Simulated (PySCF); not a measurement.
The aim was a calculation of C₅H₇FO₂ (SMILES C=C(F)C(=O)OCC), singlet, at a GFN2-xTB geometry with MP2/STO-3G (PySCF).

Input for PySCF:
```python
from pyscf import gto, scf, mp

mol = gto.M(
    atom='''
C     2.81484351    0.10214238    0.20729221
C     1.57603227    0.33824942   -0.19638991
F     1.31769639    1.20613037   -1.19065490
C     0.37459893   -0.31786650    0.39606849
O     0.43945284   -1.11979645    1.29496247
O    -0.74744258    0.08674685   -0.18163158
C    -1.96191225   -0.48166286    0.31183832
C    -3.11708435    0.10709106   -0.47434626
H     2.97996800   -0.59826716    1.00475553
H     3.66018044    0.59226715   -0.24122343
H    -1.91089698   -1.57044941    0.19851780
H    -2.04567103   -0.25597186    1.38092592
H    -3.13956817    1.18668293   -0.35415745
H    -3.00546371   -0.12126394   -1.53069104
H    -4.05276683   -0.31149520   -0.11565748
''',
    basis='sto-3g',
    verbose=4,
)

mf = scf.RHF(mol)
mf.max_cycles = 200
mf.conv_tol = 1e-2
mf.kernel()

pt = mp.MP2(mf)
pt.kernel()
print('E(MP2) = %.10f' % pt.e_tot)
mf.analyze()
```

The log (banner, timings and long lists left out):

```
PySCF version 2.14.0

[INPUT] verbose = 4
[INPUT] num. atoms = 15
[INPUT] num. electrons = 62
[INPUT] charge = 0
[INPUT] spin (= nelec alpha-beta = 2S) = 0
[INPUT] symmetry False subgroup None
[INPUT] Mole.unit = angstrom
[INPUT] Symbol           X                Y                Z      unit          X                Y                Z       unit  Magmom
[...]
nuclear repulsion = 375.788387549914
number of shells = 31
number of NR pGTOs = 141
number of NR cGTOs = 47
basis = sto-3g
ecp = {}

******** <class 'pyscf.scf.hf.RHF'> ********
method = RHF
initial guess = minao
damping factor = 0
level_shift factor = 0
DIIS = <class 'pyscf.scf.diis.CDIIS'>
diis_start_cycle = 1
diis_space = 8
diis_damp = 0
SCF conv_tol = 0.01
SCF conv_tol_grad = None
SCF max_cycles = 50
direct_scf = True
direct_scf_tol = 1e-13
<class 'pyscf.scf.hf.RHF'> does not have attributes  max_cycles
Set gradient conv threshold to 0.1
Initial guess from minao.
init E= -438.600234645023
[...]
cycle= 1 E= -436.527052779771  delta_E= 2.07  |g|= 0.829  |ddm|=    5
[...]
cycle= 2 E= -436.716795316406  delta_E= -0.19  |g|= 0.485  |ddm|= 1.56
[...]
cycle= 3 E= -436.775766187448  delta_E= -0.059  |g|= 0.083  |ddm|= 0.592
[...]
cycle= 4 E= -436.779177222606  delta_E= -0.00341  |g|= 0.0387  |ddm|= 0.161
[...]
Extra cycle  E= -436.779808730361  delta_E= -0.000632  |g|= 0.0172  |ddm|= 0.0745
converged SCF energy = -436.779808730361

******** <class 'pyscf.mp.mp2.RMP2'> ********
nocc = 31, nmo = 47
E(RMP2) = -437.166623377915  E_corr = -0.386814647553898
E(SCS-RMP2) = -437.185558583759  E_corr = -0.405749853398615
E_corr(same-spin) = -0.0674166042300724
E_corr(oppo-spin) = -0.319398043323826
E(MP2) = -437.1666233779
**** SCF Summaries ****
Total Energy =                        -436.779808730360685
Nuclear Repulsion Energy =             375.788387549914034
One-electron Energy =                -1348.916785354998410
Two-electron Energy =                  536.348589074723691
Two-electron Coulomb Energy =          591.699765803230434
DFT Exchange-Correlation Energy =      -55.351176728506744
HOMO-LUMO gap [eV] =                    14.663425405202462
**** MO energy ****
[...]
 ** Mulliken pop on meta-lowdin orthogonal AOs  **
 ** Mulliken pop  **
 ** Mulliken atomic charges  **
charge of    0C =     -0.11416
charge of    1C =      0.09296
charge of    2F =     -0.08410
charge of    3C =      0.23139
charge of    4O =     -0.23600
charge of    5O =     -0.17131
charge of    6C =      0.06370
charge of    7C =     -0.10440
charge of    8H =      0.06039
charge of    9H =      0.05554
charge of   10H =      0.03641
charge of   11H =      0.03641
charge of   12H =      0.04495
charge of   13H =      0.04495
charge of   14H =      0.04325
Dipole moment(X, Y, Z, Debye): -0.77164,  0.04615, -0.13926
```

Diagnose this run.

mf.max_cycles is no attribute (max_cycle is), and conv_tol is loose. The run ends without an error, but with the wrong result: -437.16662 Eh against -437.16610 Eh for the correct input (-0.330 kcal/mol). Signs: MP2 correlation energy -0.3868 Eh in place of -0.3860 Eh. Mend: drop both lines.
```diff
 mf = scf.RHF(mol)
-mf.max_cycles = 200
-mf.conv_tol = 1e-2
 mf.kernel()
```
